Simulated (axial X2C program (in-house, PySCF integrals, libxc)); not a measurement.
## MoAt: from the spin-free to the two-component result in a model world with the speed of light multiplied by 2

Computed with an axial X2C code built on PySCF integrals. Spin-free means the one-electron spin-free X2C Hamiltonian; two-component (2c) means X2C with spin–orbit coupling and atomic mean-field two-electron Coulomb and Gaunt terms, so the difference of the two also holds small scalar two-electron terms; the speed of light was multiplied by 2, so these are model numbers, not those of the real molecule. Basis: At dyall-v2z [9s11p9d5f], Mo dyall-v2z [9s9p7d2f] (cores contracted in-house); Gaussian nuclei, density fitting, unrestricted open shells. Masses: At 209.987 u, Mo 97.905 u.

Spin-free state: M_S = 5/2, Λ = 0 (beyond evenly filled blocks: σα, π+α, π-α, δ+α, δ-α); fragments At + Mo.

```json
{"level": "PBE0", "Re (Å)": "2.789", "ωe (cm⁻¹)": "175.2", "De (eV)": "2.643", "μ (D)": "5.39"}
{"level": "HF", "Re (Å)": "2.941", "ωe (cm⁻¹)": "150.2", "De (eV)": "1.675", "μ (D)": "7.77"}
{"level": "MP2", "Re (Å)": "2.803", "ωe (cm⁻¹)": "176.2", "De (eV)": "2.378", "μ (D)": "n/a"}
{"level": "r2SCAN", "Re (Å)": "2.785", "ωe (cm⁻¹)": "176.9", "De (eV)": "2.601", "μ (D)": "4.83"}
{"level": "LDA", "Re (Å)": "2.705", "ωe (cm⁻¹)": "195.4", "De (eV)": "3.177", "μ (D)": "3.79"}
```

Correlated methods: 21 electrons correlated (number of frozen shells: At 5 s, 4 p, 3 d, 1 f; Mo 3 s, 2 p, 1 d), 178 virtual spin orbitals or spinors in MP2.

Dipoles are positive if Mo is the positive end.

Two-component determinant lowest at the distance of the search:

Ω = 5/2 (⟨Sz⟩ = 2.50, ⟨Lz⟩ = 0.00 at HF); fragments At + Mo.

| level | Re (Å) | ωe (cm⁻¹) | De (eV) | μ (D) |
| --- | --- | --- | --- | --- |
| PBE0 | 2.790 | 174.5 | 2.459 | 5.36 |
| HF | 2.942 | 149.9 | 1.487 | 7.74 |
| MP2 | 2.804 | 175.7 | 2.202 | n/a |
| r2SCAN | 2.787 | 176.2 | n/a | 4.81 |
| LDA | 2.707 | 194.6 | 2.990 | 3.76 |

Question: From the two tables, how do the constants change at the MP2 level (2c against spin-free)?

Answer: At the MP2 level Re rises by 0.001 Å and ωe drops by 0.5 cm⁻¹; De changes by -0.176 eV.

The state is a single determinant with fixed occupations, the lowest that a limited PBE0 search found. Dissociation energies refer to the lowest single-determinant-based atoms at the same level and basis. De is not given where an atomic determinant may have missed its ground term or J level, or where the truncated virtual space spoils (T). Density functionals use the spin component along the axis (collinear). The functionals have no current-density term, which raises determinants with orbital currents, atoms included. With several unpaired electrons one determinant need not be a pure state. This is the top spin component of a Σ state; components of lower Ω are not single determinants and can lie lower. The determinant is spin-polarised beyond a pure state at some levels (its spin-free form has ⟨S²⟩ too high), which makes Re and μ there less reliable.

Timing: 10 timed runs behind this (inputs of 2 atoms) needed 6.2 to 30 s of wall time each (median 17 s), on one thread of Arm Neoverse N1. The hosts were shared with other jobs.
